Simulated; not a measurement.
C12H8BrI (relaxed from a model of dibenziodolium bromide, whose bonding it doesn't keep), 22 atoms. Hardware: 4 threads of AMD EPYC 9R45 on a shared host.

In the def2 sets I takes a core potential; there is no spin–orbit coupling.

(1) How many basis functions does each of these runs have, and roughly what does it cost? r2SCAN-D4/def2-TZVP, charge 0 singlet, energy, from earlier orbitals; PBE0-D4/def2-SVP, charge 0 singlet, energy, from earlier orbitals; PBE0-D4/def2-SVP, charge 0 triplet at the geometry of the charge 0 singlet, energy; HF/STO-3G, charge 0 singlet, energy; PBE-D4/def2-SVP, charge -1 doublet, energy, from earlier orbitals; PBE0-D4/def2-SVP, charge -1 doublet at the geometry of the charge 0 singlet, energy; PBE0-D4/def2-SVP, charge -1 doublet, energy, from earlier orbitals; PBE-D4/def2-SVP, charge 0 triplet at the geometry of the charge 0 singlet, energy, from earlier orbitals; PBE-D4/def2-SVP, charge 0 singlet, energy, from earlier orbitals; PBE-D4/def2-SVP, charge 0 singlet, relaxation, 4 steps; PBE-D4/def2-SVP, charge -1 doublet, relaxation, 18 steps; PBE-D4/def2-SVP, charge 1 doublet at the geometry of the charge 0 singlet, energy, from earlier orbitals.

Results:

(1) Other jobs shared the machine, so times can vary by a factor of up to 3. A dash marks memory too small to be measured apart from the calling script's.

| run | functions | fitting or Cholesky vectors | wall time | peak host memory (GiB) |
| --- | --- | --- | --- | --- |
| HF/STO-3G, charge 0 singlet, energy | 113 | 1445 | 0.9 s | – |
| PBE-D4/def2-SVP, charge 0 singlet, energy, from earlier orbitals | 266 | 3021 | 2.1 s | – |
| PBE-D4/def2-SVP, charge -1 doublet, energy, from earlier orbitals | 266 | 3021 | 3.7 s | – |
| PBE0-D4/def2-SVP, charge 0 singlet, energy, from earlier orbitals | 266 | 2813 | 4.2 s | 1.2 |
| PBE-D4/def2-SVP, charge 1 doublet at the geometry of the charge 0 singlet, energy, from earlier orbitals | 266 | 3021 | 4.9 s | – |
| PBE-D4/def2-SVP, charge 0 singlet, relaxation, 4 steps | 266 | 3021 | 7.5 s | – |
| PBE0-D4/def2-SVP, charge -1 doublet, energy, from earlier orbitals | 266 | 2813 | 8 s | 1.7 |
| r2SCAN-D4/def2-TZVP, charge 0 singlet, energy, from earlier orbitals | 518 | 3255 | 8 s | 1.8 |
| PBE-D4/def2-SVP, charge 0 triplet at the geometry of the charge 0 singlet, energy, from earlier orbitals | 266 | 3021 | 13 s | 1.5 |
| PBE0-D4/def2-SVP, charge 0 triplet at the geometry of the charge 0 singlet, energy | 266 | 2813 | 15 s | 1.9 |
| PBE0-D4/def2-SVP, charge -1 doublet at the geometry of the charge 0 singlet, energy | 266 | 2813 | 20 s | 2.2 |
| PBE-D4/def2-SVP, charge -1 doublet, relaxation, 18 steps | 266 | 3021 | 54 s | – |
